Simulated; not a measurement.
Values are calculated unless marked as measured or tabulated.
Dispersion coefficients C6 (hartree bohr^6) between ground-configuration atoms and ions, from the Casimir-Polder integral (3/pi) of alpha_A(iw) alpha_B(iw). Level of theory: scalar-relativistic Kohn-Sham, LDA (Slater exchange, VWN5 correlation), spin-polarised, spherical densities, finite nucleus; open shells are filled with parallel spins first (spin-orbit coupling, left out, can overturn this in heavy ions); Fermi nuclear charge, rms radius of each element as measured or else 0.836 A^(1/3) + 0.57 fm (a radial shooting solver on a logarithmic mesh with Libxc functionals). Response by self-consistent Sternheimer equations with the Hartree and adiabatic LDA kernel, the relativistic mass of each level held fixed and spin-orbit coupling left out. For heavy and open-shell atoms this level of theory can miss by tens of per cent.

C6,Re,He+,Tl,Hf3+,He,Yb3+,Ag2+,Bh2+,Md
Re,683.5,,,,,,,,
He+,7.254,0.1251,,,,,,,
Tl,731.0,7.409,796.1,,,,,,
Hf3+,123.9,1.943,127.7,30.81,,,,,
He,31.70,0.4684,32.54,7.457,1.864,,,,
Yb3+,100.0,1.704,102.5,26.66,6.367,23.37,,,
Ag2+,126.1,2.010,129.4,31.69,7.719,27.45,32.70,,
Bh2+,318.6,4.308,330.9,70.06,17.47,59.08,72.01,167.6,
Md,966.3,9.242,1059,161.6,41.24,128.3,163.1,425.4,1417

Static polarisabilities (bohr^3): Re ([Xe] 4f14 5d5 6s2) 58.97, He+ (1s1) 0.3266, Tl ([Hg] 6p1) 78.46, Hf3+ ([Xe] 4f14 5d1) 6.536, He ([He]) 1.657, Yb3+ ([Xe] 4f13) 4.671, Ag2+ ([Kr] 4d9) 6.277, Bh2+ ([Rn] 5f14 6d4 7s1) 19.39, Md ([Rn] 5f13 7s2) 105.2. The combination rule 2 Ca Cb / ((alpha_b/alpha_a) Ca + (alpha_a/alpha_b) Cb) gives 112.5 for Hf3+-Tl, against 127.7 from the integral.

Timing: 9 timed runs behind this took 0.06 to 4.7 s of wall time each (median 1.6 s), on one thread (processor not recorded).
